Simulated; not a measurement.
Cost and result for the atomization energy of C2H9BSSi (14 atoms, 14 bonds).

```csv
atom,x (Å),y (Å),z (Å)
B1,0.7046,1.5101,-0.8695
Si2,-0.6801,0.1195,-1.3723
C3,0.0655,-0.9610,0.0567
C4,-0.6091,-0.7213,1.3935
S5,1.6573,-0.0669,-0.0887
H6,0.3298,2.1852,0.0561
H7,1.4224,2.0554,-1.6600
H8,-2.1411,0.3231,-1.1459
H9,-0.5382,-0.6303,-2.6553
H10,0.2429,-2.0228,-0.1169
H11,-1.5845,-1.2144,1.3979
H12,-0.7767,0.3440,1.5697
H13,-0.0271,-1.1235,2.2287
H14,1.9343,0.2030,1.2058
```

Total charge 0; spin multiplicity 1. The bonds changed during the relaxation, so this is another structure than the one it started from. The structure was optimised at the PBE0-D4/def2-TZVP level. It is one conformer, not always the lowest. Program: an electronic-structure code. All runs use 4 threads of an Arm Neoverse V2 on a shared host. Times are those of one run each, without the atoms' runs, and a repeat can differ threefold. Electronic energies, without spin–orbit coupling; frozen cores. CCSD(T)/CBS adds CCSD(T) − MP2 in def2-TZVPP to the MP2 limit, and its time is that of the two runs behind it. T1 = 0.012. B3LYP takes the VWN-RPA correlation (the form of Gaussian; ORCA's B3LYP/G).

CCSD(T)/CBS is a level of theory with its own doubt, some kJ/mol a heavy atom from the limit and from the frozen cores, so smaller differences don't rank the functionals.

```json
{"level": "PBE-D4/def2-TZVPP (with forces)", "functions": "303", "wall time": "3.8 s"}
{"level": "PBE0-D4/def2-TZVPP", "functions": "303", "wall time": "4.5 s"}
{"level": "r2SCAN-D4/def2-TZVPP (with forces)", "functions": "303", "wall time": "7 s"}
{"level": "B3LYP-D4/def2-TZVPP (with forces)", "functions": "303", "wall time": "8 s"}
{"level": "B2PLYP/def2-TZVPP", "functions": "303", "wall time": "8 s"}
{"level": "ωB97X-V/def2-TZVPP", "functions": "303", "wall time": "11 s"}
{"level": "ωB97M-V/def2-TZVPP (with forces)", "functions": "303", "wall time": "16 s"}
{"level": "MP2/def2-QZVPP", "functions": "581", "wall time": "40 s"}
{"level": "CCSD(T)/def2-TZVPP", "functions": "303", "wall time": "14 min"}
{"level": "CCSD(T)/CBS(def2)", "functions": "–", "wall time": "15 min"}
```

(1) What atomization energy does each give, and how far from CCSD(T)/CBS? (An estimate is asked.)

## Answers

(1) The program gave:
```json
{"level": "PBE-D4/def2-TZVPP (with forces)", "atomization (kcal/mol)": "1169.2", "difference from CCSD(T)/CBS": "18.9", "per bond": "1.3"}
{"level": "PBE0-D4/def2-TZVPP", "atomization (kcal/mol)": "1158.9", "difference from CCSD(T)/CBS": "8.6", "per bond": "0.6"}
{"level": "r2SCAN-D4/def2-TZVPP (with forces)", "atomization (kcal/mol)": "1159.0", "difference from CCSD(T)/CBS": "8.7", "per bond": "0.6"}
{"level": "B3LYP-D4/def2-TZVPP (with forces)", "atomization (kcal/mol)": "1151.9", "difference from CCSD(T)/CBS": "1.6", "per bond": "0.1"}
{"level": "B2PLYP/def2-TZVPP", "atomization (kcal/mol)": "1136.3", "difference from CCSD(T)/CBS": "-14.0", "per bond": "-1.0"}
{"level": "ωB97X-V/def2-TZVPP", "atomization (kcal/mol)": "1158.0", "difference from CCSD(T)/CBS": "7.7", "per bond": "0.6"}
{"level": "ωB97M-V/def2-TZVPP (with forces)", "atomization (kcal/mol)": "1157.6", "difference from CCSD(T)/CBS": "7.3", "per bond": "0.5"}
{"level": "MP2/def2-QZVPP", "atomization (kcal/mol)": "1147.3", "difference from CCSD(T)/CBS": "-3.0", "per bond": "-0.2"}
{"level": "CCSD(T)/def2-TZVPP", "atomization (kcal/mol)": "1123.6", "difference from CCSD(T)/CBS": "-26.7", "per bond": "-1.9"}
{"level": "CCSD(T)/CBS(def2)", "atomization (kcal/mol)": "1150.3", "difference from CCSD(T)/CBS": "0.0", "per bond": "0.0"}
```

From PBE to PBE0 (25 % exact exchange), in def2-TZVPP and without D4, the atomization energy moves by −8.9 kcal/mol: exact exchange takes away binding that semilocal exchange gives to molecules. In def2-TZVPP, CCSD(T) changes the Hartree–Fock value by +263.8 kcal/mol (the triples alone add +15.5 kcal/mol) and MP2 changes it by +271.9 kcal/mol; breaking electron pairs costs correlation energy, which Hartree–Fock lacks. The D4 term adds +14.1 kcal/mol with B3LYP and +7.4 kcal/mol with PBE0; it sums over pairs of atoms, weighted by their polarisabilities, and B3LYP, whose exchange is more repulsive, gets the larger term.
